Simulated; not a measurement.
CH5F2NOSn, SMILES `C[O][Sn]([NH2])([F])[F]`. The species carries charge 0 and has multiplicity 1. Sn takes the def2 core potential.

Cartesian coordinates in Å:
```
C 0.773 0.184 1.967
O 0.237 -0.615 0.926
Sn -0.106 0.126 -0.817
N -1.107 -1.130 -1.982
F 1.524 0.564 -1.697
F -0.918 1.830 -0.514
H 1.814 0.459 1.769
H 0.743 -0.414 2.881
H 0.192 1.097 2.130
H -2.074 -1.248 -1.707
H -1.079 -0.853 -2.955
```

**Question.** What are the harmonic wavenumbers in cm⁻¹ at PBE0-D4/def2-TZVP (finite differences of forces, unscaled)? (Best estimate.)

**Answer.** The calculation gave: 48, 50, 97, 115, 142, 168, 185, 193, 266, 544, 592, 626, 642, 681, 892, 1100, 1177, 1194, 1477, 1493, 1499, 1564, 3023, 3091, 3117, 3546, 3645.

**Question.** Is this a minimum?

**Answer.** Yes, all 27 modes are real.

**Question.** Give the ideal-gas thermochemistry at 298.15 K and 1 bar (rigid rotor, harmonic oscillator; point group C1, symmetry number 1).

**Answer.** Zero-point energy 186.4 kJ/mol; H(298) − E = 214.5 kJ/mol; entropy 419.2 J/(mol·K), of which translation 175.2, rotation 117.6, vibration 126.4; G(298) − E = 89.5 kJ/mol. Modes under 100 cm⁻¹ are hindered rotations or soft bends, so the harmonic entropy is rough.

**Question.** And at 400, 500, 600, 800 and 1000 K?

**Answer.** 
```json
{"T (K)": "400", "H − E (kJ/mol)": "228.8", "S (J/mol/K)": "460.4", "G − E (kJ/mol)": "44.6"}
{"T (K)": "500", "H − E (kJ/mol)": "244.5", "S (J/mol/K)": "495.3", "G − E (kJ/mol)": "-3.2"}
{"T (K)": "600", "H − E (kJ/mol)": "261.4", "S (J/mol/K)": "526.1", "G − E (kJ/mol)": "-54.3"}
{"T (K)": "800", "H − E (kJ/mol)": "298.2", "S (J/mol/K)": "579.0", "G − E (kJ/mol)": "-165.0"}
{"T (K)": "1000", "H − E (kJ/mol)": "338.0", "S (J/mol/K)": "623.3", "G − E (kJ/mol)": "-285.3"}
```

Wall times of runs on this molecule (11 atoms): PBE0-D4/def2-TZVP relaxation, 48 s; PBE0-D4/def2-TZVP vibrational analysis, 98 s. They ran on one NVIDIA H100 GPU, with 2 threads (processor not recorded). Some GPUs were shared, so the times are rough. The program was a development build.
